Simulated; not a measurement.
Q: Isoelectronic series with 16 electrons, each ion in its NIST ground configuration. Calculated with a radial shooting solver on a logarithmic mesh with Libxc functionals: Dirac Kohn-Sham, BLYP, spin-unpolarised, spherical densities, finite nucleus; open shells fill j = l - 1/2 first; Fermi nuclear charge, rms radius of each element as measured or else 0.836 A^(1/3) + 0.57 fm. Total energies (hartree) and mean radii <r> (bohr):

ion    configuration  E (hartree)   3p3/2   3p1/2   3s1/2
Ac73+   [Ne] 3s2 3p4  -19110.3202  0.1495  0.1350  0.1448
Th74+   [Ne] 3s2 3p4  -19616.3389  0.1475  0.1329  0.1425
Pa75+   [Ne] 3s2 3p4  -20132.5149  0.1455  0.1307  0.1403
Np77+   [Ne] 3s2 3p4  -21193.1367  0.1418  0.1266  0.1360
Pu78+   [Ne] 3s2 3p4  -21737.7128  0.1400  0.1245  0.1339
Am79+   [Ne] 3s2 3p4  -22293.2658  0.1382  0.1226  0.1318
Cm80+   [Ne] 3s2 3p4  -22859.9961  0.1365  0.1206  0.1298

Estimate the row of U76+ ([Ne] 3s2 3p4).

A: E (hartree) -20657.3085; 3p3/2 0.1437; 3p1/2 0.1286; 3s1/2 0.1381.

Time and hardware: 8 timed runs behind this needed 0.06 s of wall time each, on one thread (processor not recorded).
